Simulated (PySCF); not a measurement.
C2H12OSi3. Atoms are numbered in the order given.

```xyz
18

C     -1.8169    -2.3892     0.9022
O     -1.7042    -1.0058     0.6625
Si    -0.5060    -0.3068    -0.2774
Si    -1.0330     1.9785    -0.3501
C      1.2055    -0.6093     0.4567
Si     2.6244     0.3318    -0.3588
H     -2.7459    -2.5782     1.4627
H     -0.9719    -2.7757     1.5032
H     -1.8603    -2.9706    -0.0389
H     -0.5314    -0.9109    -1.6495
H     -2.4590     2.1797    -0.7409
H     -0.8033     2.6015     0.9881
H     -0.1629     2.6731    -1.3463
H      1.4296    -1.6899     0.4080
H      1.1775    -0.3321     1.5254
H      2.6437     0.0782    -1.8297
H      2.4525     1.7976    -0.1389
H      3.9391    -0.0846     0.2117
```

Coordinates come from a B3LYP-D3(BJ)/def2-SVP optimisation. The structure was generated by enumeration; whether it is a known compound was not checked. One conformer was computed; it need not be the lowest.

All values below come from r2SCAN/def2-TZVP run with PySCF.

ESP charges are fitted to the potential on shells at 1.4 to 2.0 van der Waals radii. Atomic charges (e):

```json
[
 {"atom": "C1", "ESP fit": "-0.22", "Löwdin": "-0.36", "IAO": "-0.20", "Mulliken": "-0.15", "meta-Löwdin": "-0.12"},
 {"atom": "O2", "ESP fit": "-0.31", "Löwdin": "0.05", "IAO": "-0.64", "Mulliken": "-0.38", "meta-Löwdin": "-0.61"},
 {"atom": "Si3", "ESP fit": "0.50", "Löwdin": "0.07", "IAO": "___", "Mulliken": "0.38", "meta-Löwdin": "0.79"},
 {"atom": "Si4", "ESP fit": "-0.06", "Löwdin": "0.15", "IAO": "0.26", "Mulliken": "0.06", "meta-Löwdin": "0.18"},
 {"atom": "C5", "ESP fit": "-0.44", "Löwdin": "-0.52", "IAO": "___", "Mulliken": "-0.46", "meta-Löwdin": "-0.71"},
 {"atom": "Si6", "ESP fit": "0.21", "Löwdin": "0.24", "IAO": "___", "Mulliken": "0.21", "meta-Löwdin": "0.49"},
 {"atom": "H7", "ESP fit": "0.13", "Löwdin": "0.11", "IAO": "0.15", "Mulliken": "0.12", "meta-Löwdin": "0.12"},
 {"atom": "H8", "ESP fit": "0.09", "Löwdin": "0.10", "IAO": "0.13", "Mulliken": "0.10", "meta-Löwdin": "0.10"},
 {"atom": "H9", "ESP fit": "0.10", "Löwdin": "0.10", "IAO": "0.13", "Mulliken": "0.10", "meta-Löwdin": "0.10"},
 {"atom": "H10", "ESP fit": "-0.11", "Löwdin": "-0.03", "IAO": "___", "Mulliken": "-0.05", "meta-Löwdin": "-0.13"},
 {"atom": "H11", "ESP fit": "-0.01", "Löwdin": "-0.03", "IAO": "-0.09", "Mulliken": "-0.03", "meta-Löwdin": "-0.07"},
 {"atom": "H12", "ESP fit": "0.00", "Löwdin": "-0.03", "IAO": "-0.10", "Mulliken": "-0.03", "meta-Löwdin": "-0.07"},
 {"atom": "H13", "ESP fit": "-0.01", "Löwdin": "-0.03", "IAO": "-0.10", "Mulliken": "-0.03", "meta-Löwdin": "-0.07"},
 {"atom": "H14", "ESP fit": "0.16", "Löwdin": "0.15", "IAO": "___", "Mulliken": "0.13", "meta-Löwdin": "0.14"},
 {"atom": "H15", "ESP fit": "0.16", "Löwdin": "0.16", "IAO": "___", "Mulliken": "0.14", "meta-Löwdin": "0.14"},
 {"atom": "H16", "ESP fit": "-0.06", "Löwdin": "-0.04", "IAO": "-0.13", "Mulliken": "-0.03", "meta-Löwdin": "-0.10"},
 {"atom": "H17", "ESP fit": "-0.05", "Löwdin": "-0.04", "IAO": "-0.13", "Mulliken": "-0.03", "meta-Löwdin": "-0.10"},
 {"atom": "H18", "ESP fit": "-0.06", "Löwdin": "-0.04", "IAO": "-0.12", "Mulliken": "-0.04", "meta-Löwdin": "-0.09"}
]
```

Some entries are withheld; supply them. (Estimate from the structure and the level; the computed values follow.)


- Si3, IAO: 0.89
- C5, IAO: -0.87
- Si6, IAO: 0.63
- H10, IAO: -0.16
- H14, IAO: 0.17
- H15, IAO: 0.17

Give the Mayer and Wiberg (Löwdin basis) orders of the bonds. (Estimate from the structure and the level; the computed values follow.)


```tsv
bond	Mayer	Wiberg
C1–O2	0.94	1.54
O2–Si3	1.13	1.51
Si3–Si4	0.95	1.09
Si3–C5	0.94	1.16
C5–Si6	0.98	1.22
C1–H7	0.97	0.94
C1–H8	0.97	0.94
C1–H9	0.97	0.94
Si3–H10	0.91	0.89
Si4–H11	0.95	0.96
Si4–H12	0.93	0.96
Si4–H13	0.94	0.96
C5–H14	0.92	0.83
C5–H15	0.91	0.83
Si6–H16	0.95	0.95
Si6–H17	0.95	0.95
Si6–H18	0.95	0.95
```
